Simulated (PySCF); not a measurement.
Property card for `C[C](C=O)OC(C)=O` [radical]

C5H7O3 (doublet state).
Numbering: `[CH3:1][C:2]([CH:3]=[O:4])[O:5][C:6]([CH3:7])=[O:8]` (hydrogens: H9, H10, H11 on C1; H12 on C3; H13, H14, H15 on C7)

Structure used (GFN2-xTB), in Å, numbered top down from 1:
```xyz
15
C5H7O3 angstrom
C     -1.8245   -1.1564    0.5347
C     -1.0030   -0.0133    0.0628
C     -1.6341    1.1907   -0.3723
O     -2.8553    1.3248   -0.3611
O      0.3261   -0.2662    0.0786
C      1.3347    0.5933   -0.2339
C      2.6455   -0.1308   -0.1220
O      1.1884    1.7409   -0.5472
H     -1.6352   -2.0424   -0.0723
H     -2.8728   -0.8790    0.4696
H     -1.5713   -1.4105    1.5648
H     -0.9818    1.9988   -0.7236
H      3.4607    0.5772   -0.2314
H      2.7101   -0.6367    0.8378
H      2.7082   -0.8823   -0.9065
```

**GFN2-xTB geometry**

| Property | Result |
| --- | --- |
| Rotational constants A, B, C of the GFN2-xTB geometry | 4.083, 1.317, 1.009 GHz |

UKS B3LYP, pcH-1 on C H O, non-relativistic, mean-field spin-orbit, GIAO (PySCF):

| Quantity | Value |
| --- | --- |
| Isotropic g value | 2.00500 |
| Principal g values | 2.00205, 2.00511, 2.00784 |
| Spin squared ⟨S²⟩ | 0.762 |
| Largest Mulliken spin population | 0.65 on C2 |
| Largest isotropic hyperfine couplings (means over sets of like nuclei) | 13C +62.0 (C2), 1H +48.6 (H9/H10/H11), 13C -34.0 (C3), 17O -23.1 (O4), 13C -22.5 (C1) MHz |

Monoisotopic mass from the formula: 115.0395 u.

⟨S²⟩ is 0.012 above the pure-spin value S(S + 1) = 0.75. g_iso is shifted by about +2680 ppm from the free-electron value 2.002319; the principal values span 0.0058. With B = h/(8π²I), that is 505.379 GHz u Å² over I, the principal moments of inertia are 123.8, 383.8 and 500.8 u Å² (most abundant isotopes); the inertial defect Ic − Ia − Ib is -6.8 u Å² (zero for a rigid planar frame, negative otherwise). At 9.50 GHz, hν = g·μB·B₀ (B₀ the magnetic field) puts the centre of the isotropic spectrum, to first order, at 338.5 mT. The rotational constants make it an asymmetric top with κ = (2B − A − C)/(A − C) = -0.80, nearer the prolate limit (−1).

The structure is a single GFN2-xTB conformer in the gas phase; no vibrational or solvent corrections. Hyperfine couplings depend on the geometry, which wasn't re-optimised at a DFT level. Couplings of like nuclei are plain means over topologically equivalent atoms, as if these changed places fast (by rotation of a methyl-like group, say); in this geometry the members of some sets differ.

For the EPR job (B3LYP), time: 57 s of wall time (with the writing of density and orbital grids); peak memory 0.97 GiB. Hardware: one thread, Arm Neoverse V2 (aarch64), shared host with 96 logical CPUs at a one-minute load of 47.
